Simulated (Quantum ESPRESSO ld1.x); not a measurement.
The thorium ion Th5+, configuration [Hg] 6p5. Calculated with ld1.x of Quantum ESPRESSO 7.5: Dirac Kohn-Sham, revPBE, spin-unpolarised, spherical densities, point nucleus; open shells fill j = l - 1/2 first.

Spin-orbit splittings of the eigenvalues, e(l+1/2) - e(l-1/2), with zeta = 2 splitting/(2l+1) and mean radii in bohr:

| shell | occ. | splitting (eV) | zeta (eV) | <r> j=l-1/2 | <r> j=l+1/2 |
|---|---|---|---|---|---|
| 2p | 6 | 3435 | 2290 | 0.04745 | 0.05742 |
| 3p | 6 | 786.8 | 524.5 | 0.1430 | 0.1610 |
| 3d | 10 | ? | ? | 0.1390 | 0.1443 |
| 4p | 6 | 202.8 | 135.2 | 0.3303 | 0.3663 |
| 4d | 10 | 37.49 | 14.99 | 0.3643 | 0.3752 |
| 4f | 14 | 9.559 | 2.731 | 0.3675 | 0.3730 |
| 5p | 6 | 46.51 | 31.01 | 0.7283 | 0.8068 |
| 5d | 10 | 6.878 | 2.751 | 0.9105 | 0.9382 |
| 6p | 5 | 8.927 | 5.951 | 1.646 | 1.817 |

Estimate the 3d splitting.

Answer. 161.3 eV (zeta = 64.54 eV).

Run time: the run behind this took 0.95 s on one thread (processor not recorded).
